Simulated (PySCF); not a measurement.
B(H)3(PH3) cation (BH6P), SMILES B.P (of its parts, which are bonded in the computed structure), charge +1, multiplicity 2.

Geometry: B3LYP-D3(BJ)/def2-TZVP. The geometry has at least one imaginary mode, so it is a saddle point at that level. The multiplicity is an assumed one; other spin states were not compared. The isomer is the one that the SMILES or the coordinates give; other isomers of the formula were not compared.

Computed with B3LYP/def2-TZVPD in PySCF.

Computed frontier levels, dipole moment and polarisability:
The α spin, highest occupied and lowest empty level comes out as -14.00 and -5.99 eV and the β spin, highest occupied and lowest empty level is -15.83 and -10.81 eV. The dipole moment about the centre of nuclear charge comes out as 0.070 e·Å and the mean static polarisability is 39.6 bohr³ (5.86 Å³). The polarisability, principal values comes out as 33.7, 37.2, 47.8 bohr³ and the ⟨S²⟩ is 0.755 (pure state 0.75).
